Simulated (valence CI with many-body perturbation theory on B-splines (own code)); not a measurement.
Fl XI: calculated level list

Level of theory: relativistic CI+MBPT: four valence electrons over a frozen Dirac-Fock core [Rn] 5f14, a basis of 7 s, 7 p, 8 d, 6 f, 4 g, 1 h functions for each j, with the one-electron correlation potential Σ1 (screened to all orders), the two-electron term Σ2, the three-electron term Σ3, Breit, model QED; selected single and double excitations, second order for the rest, scaled by the run's own slope (own B-spline code, finite nucleus).

No measured levels were compared; by estimate terms of the open shell hold to 2 to 4 % of their energy, and close levels can change places. Excitations out of the core, of the other parity, are not computed and may begin above about 42.3 eV (a cautious bound); beyond it only levels of the ground parity were kept, without lifetimes. The start configuration was taken from a lighter ion of the sequence.

Levels 1 to 45 of 86, with energies above the lowest level, (6d3/2^4) J=0. "Leading %" is the weight of the configuration and term that name the level; weights of strongly mixed levels are sums over their largest components and can fall short. In the jj column 3d3/2^4 stands for four electrons in 3d with j = 3/2. Lifetimes count E1, E2, E3, M1 and M2 decay at the calculated energies, and are blank where another channel may lead or the interval is too uncertain; long ones can be off by a factor of two.

| No. | Configuration | Term | J | E (cm⁻¹) | Leading % | Leading jj | Lifetime |
| --- | --- | --- | --- | --- | --- | --- | --- |
| 1 | 6d4 | 3P | 0 | 0.0 | 58 | 6d3/2^4 (96 %) |  |
| 2 | 6d4 | 5D | 1 | 38180 | 62 | 6d3/2^3 6d5/2 (97 %) | 674 μs |
| 3 | 6d4 | 5D | 2 | 52073 | 45 | 6d3/2^3 6d5/2 (87 %) | 16.2 ms |
| 4 | 6d4 | 3F | 4 | 52423 | 29 | 6d3/2^3 6d5/2 (97 %) |  |
| 5 | 6d4 | 3F | 3 | 56423 | 28 | 6d3/2^3 6d5/2 (90 %) | 521 ms |
| 6 | 6d4 | 5D | 0 | 86743 | 64 | 6d3/2^2 6d5/2^2 (95 %) | 221 μs |
| 7 | 6d4 | 5D | 2 | 87820 | 43 | 6d3/2^2 6d5/2^2 (89 %) | 345 μs |
| 8 | 6d4 | 3H | 4 | 90264 | 40 | 6d3/2^2 6d5/2^2 (96 %) | 650 μs |
| 9 | 6d4 | 5D | 3 | 91416 | 47 | 6d3/2^2 6d5/2^2 (89 %) | 628 μs |
| 10 | 6d4 | 3H | 5 | 97018 | 68 | 6d3/2^2 6d5/2^2 (99 %) | 1.17 ms |
| 11 | 6d4 | 3P | 1 | 98655 | 44 | 6d3/2^2 6d5/2^2 (92 %) | 564 μs |
| 12 | 6d4 | 1I | 6 | 101140 | 50 | 6d3/2^2 6d5/2^2 (98 %) | 574 ms |
| 13 | 6d4 | 3F | 3 | 104290 | 44 | 6d3/2^2 6d5/2^2 (95 %) | 834 μs |
| 14 | 6d4 | 3D | 2 | 104810 | 32 | 6d3/2^2 6d5/2^2 (94 %) | 1.90 ms |
| 15 | 6d4 | 3G | 4 | 105500 | 56 | 6d3/2^2 6d5/2^2 (97 %) | 2.60 ms |
| 16 | 6d4 | 3F | 2 | 117950 | 48 | 6d3/2^2 6d5/2^2 (92 %) | 369 μs |
| 17 | 6d4 | 3F | 4 | 122690 | 63 | 6d3/2^2 6d5/2^2 (88 %) | 1.10 ms |
| 18 | 6d4 | 3P | 2 | 133520 | 37 | 6d3/2^2 6d5/2^2 (86 %) | 2.51 ms |
| 19 | 6d4 | 3F | 3 | 140120 | 44 | 6d3/2 6d5/2^3 (94 %) | 222 μs |
| 20 | 6d4 | 5D | 4 | 140160 | 30 | 6d3/2 6d5/2^3 (87 %) | 259 μs |
| 21 | 6d4 | 3D | 1 | 144900 | 56 | 6d3/2 6d5/2^3 (94 %) | 176 μs |
| 22 | 6d4 | 3P | 0 | 145210 | 62 | 6d3/2^2 6d5/2^2 (59 %) | 490 μs |
| 23 | 6d4 | 3G | 5 | 146910 | 67 | 6d3/2 6d5/2^3 (98 %) | 463 μs |
| 24 | 6d4 | 3H | 6 | 148830 | 50 | 6d3/2 6d5/2^3 (98 %) | 520 μs |
| 25 | 6d4 | 3F | 2 | 153280 | 50 | 6d3/2 6d5/2^3 (88 %) | 266 μs |
| 26 | 6d4 | 1F | 3 | 156270 | 37 | 6d3/2 6d5/2^3 (96 %) | 371 μs |
| 27 | 6d4 | 1S | 0 | 167660 | 77 | 6d3/2 6d5/2^3 (53 %) | 534 μs |
| 28 | 6d4 | 3P | 1 | 168880 | 79 | 6d3/2 6d5/2^3 (83 %) | 249 μs |
| 29 | 6d4 | 3F | 3 | 170070 | 66 | 6d3/2 6d5/2^3 (97 %) | 419 μs |
| 30 | 6d3.7s | 5F | 1 | 170830 | 52 | 6d3/2^3 7s (80 %) | 149 μs |
| 31 | 6d4 | 1G | 4 | 172140 | 67 | 6d3/2 6d5/2^3 (94 %) | 320 μs |
| 32 | 6d4 | 1D | 2 | 174660 | 55 | 6d3/2 6d5/2^3 (75 %) | 274 μs |
| 33 | 6d3.7s | 5F | 2 | 177200 | 34 | 6d3/2^3 7s (83 %) | 65.9 μs |
| 34 | 6d4 | 3F | 4 | 197770 | 47 | 6d5/2^4 (94 %) | 159 μs |
| 35 | 6d4 | 1D | 2 | 206980 | 38 | 6d5/2^4 (82 %) | 152 μs |
| 36 | 6d3.7s | 5F | 3 | 210620 | 76 | 6d3/2^2 6d5/2 7s (94 %) | 67.4 μs |
| 37 | 6d3.7s | 5F | 2 | 213400 | 45 | 6d3/2^2 6d5/2 7s (88 %) | 63.3 μs |
| 38 | 6d3.7s | 5P | 1 | 218420 | 54 | 6d3/2^2 6d5/2 7s (95 %) | 64.9 μs |
| 39 | 6d3.7s | 5F | 4 | 221350 | 42 | 6d3/2^2 6d5/2 7s (90 %) | 69.3 μs |
| 40 | 6d3.7s | 3G | 5 | 224990 | 43 | 6d3/2^2 6d5/2 7s (94 %) | 51.7 μs |
| 41 | 6d3.7s | 3F | 2 | 226290 | 56 | 6d3/2^2 6d5/2 7s (94 %) | 32.0 μs |
| 42 | 6d3.7s | 3G | 3 | 230980 | 55 | 6d3/2^2 6d5/2 7s (95 %) | 47.8 μs |
| 43 | 6d3.7s | 3H | 4 | 232230 | 46 | 6d3/2^2 6d5/2 7s (95 %) | 46.3 μs |
| 44 | 6d3.7s | 1P | 1 | 232670 | 35 | 6d3/2^2 6d5/2 7s (87 %) | 35.6 μs |
| 45 | 6d4 | 1S | 0 | 233740 | 50 | 6d5/2^4 (80 %) | 107 μs |

Where two levels of one J and parity lie close, their mixing, g and order are uncertain.

The ionisation energy to 6d3 4F_3/2 of the next ion comes out as 161.1 eV. All 86 levels together are meant to be complete up to 340780 cm⁻¹.

Timing: the run behind this took 10 min of wall time on one thread of Intel Xeon at 2.3 GHz. The host was shared with other jobs, which can slow a run.
